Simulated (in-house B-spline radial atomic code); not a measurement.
How numerical settings move a run on Bh+, [Rn] 5f14 6d4 7s2. Computed with a B-spline radial code for spherical atoms: Dirac-Kohn-Sham BLYP, spherical fractional occupations, Fermi nucleus of rms radius 5.97332 fm.

Command:
```bash
python run_scf.py task.json out
```
Settings of the sound reference run:
```
Z                107
electrons        106
configuration    [Rn] 5f14 6d4 7s2
hamiltonian      dirac
method           b88,lyp
spin_polarised   False
nucleus          fermi
rms_radius       5.973322
mass_number      270
atomic_mass      270.1334
speed_of_light   137.036
knot_spacing     0.22
spline_order     8
gauss_points     12
box_radius       35.29
max_iterations   70
damping          0.5
damped_steps     3
diis_vectors     10
tolerance        1e-08
start            Thomas-Fermi
```

Run time, properties included: 1.4 s on 1 thread of Arm Neoverse V2, with other jobs on the host.

It converges in 10 iterations to -41793.978510 hartree, with 6d5/2 at -12.1558 eV. The other runs change the listed settings, some to values that make no sense; their results aren't properties of the atom or ion. Radii are in bohr (the nuclear one in fm), a minus after a letter asks for a j subshell, and «unchanged» means within 1e-8 hartree. The run stops when the residual is below 10 × tolerance × max(1, Z/10), or a noise floor if that is larger, and the energy moves by less than 1e-8 × √|E| hartree; so very loose and very tight tolerances often act alike.

| changed settings | outcome |
| --- | --- |
| spline_order = 5 | converged in 10 iterations, energy +1.68e-03 hartree from the reference, 6d5/2 level -4.4e-05 eV |
| knot_spacing = 0.75 | converged in 10 iterations, energy +2.09e+02 hartree from the reference, 6d5/2 level -3.8e+00 eV (the program warns: 4s1/2 reaches the box edge; 4p1/2 reaches the box edge) |
| gauss_points = 6, max_iterations = 50, diis_vectors = 2 | converged in 15 iterations, energy +7.03e-07 hartree from the reference, 6d5/2 level +5.3e-06 eV |
| knot_spacing = 1 | converged in 9 iterations, energy +1.75e+03 hartree from the reference, 6d5/2 level -2.1e+01 eV (the program warns: 6d5/2 reaches the box edge; 3s1/2 reaches the box edge) |
| tolerance = 1e-06 | converged in 9 iterations, energy unchanged, 6d5/2 level +1.0e-03 eV |
| knot_spacing = 0.15 | converged in 10 iterations, energy -6.35e-06 hartree from the reference, 6d5/2 level -1.2e-06 eV |
| tolerance = 1e-13 | converged in 11 iterations, energy unchanged, 6d5/2 level +2.5e-05 eV |
| method = tpss,tpss | stopped with error: meta-GGAs are not served with the Dirac Hamiltonian |
| spline_order = 4 | converged in 10 iterations, energy +4.52e-02 hartree from the reference, 6d5/2 level -8.0e-04 eV |
| knot_spacing = 0.55 | converged in 10 iterations, energy +1.27e+01 hartree from the reference, 6d5/2 level -2.7e-01 eV |
| spline_order = 3 | converged in 10 iterations, energy +1.91e+00 hartree from the reference, 6d5/2 level -2.2e-02 eV |
| knot_spacing = 2, max_iterations = 75, damped_steps = 8 | converged in 13 iterations, energy +1.18e+04 hartree from the reference, 6d5/2 level -3.6e+01 eV (the program warns: 6d5/2 reaches the box edge; 1s1/2 reaches the box edge) |
| spline_order = 6 | converged in 10 iterations, energy +6.44e-05 hartree from the reference, 6d5/2 level -2.6e-06 eV |
| knot_spacing = 1.4 | converged in 8 iterations, energy +2.00e+03 hartree from the reference, 6d5/2 level -2.9e+01 eV (the program warns: 6d5/2 reaches the box edge; 3s1/2 reaches the box edge) |
| first_knot = 0.0028, max_iterations = 50, diis_vectors = 0 | converged in 18 iterations, energy +1.74e+01 hartree from the reference, 6d5/2 level -7.4e-03 eV |
| spline_order = 10 | converged in 10 iterations, energy +1.25e-05 hartree from the reference, 6d5/2 level -5.6e-07 eV |

What happens with knot_spacing = 0.1?

Converged in 10 iterations, energy -5.02e-06 hartree from the reference, 6d5/2 level -1.5e-06 eV.

What happens with knot_spacing = 0.3?

Converged in 10 iterations, energy +4.76e-04 hartree from the reference, 6d5/2 level -4.4e-05 eV.

What happens with spline_order = 7?

Converged in 10 iterations, energy +2.30e-07 hartree from the reference, 6d5/2 level -1.5e-06 eV.

What happens with knot_spacing = 0.15, gauss_points = 4, first_knot = 9.35e-06, max_iterations = 100, start = bare nucleus?

Converged in 13 iterations, energy +1.25e-05 hartree from the reference, 6d5/2 level -2.1e-05 eV.
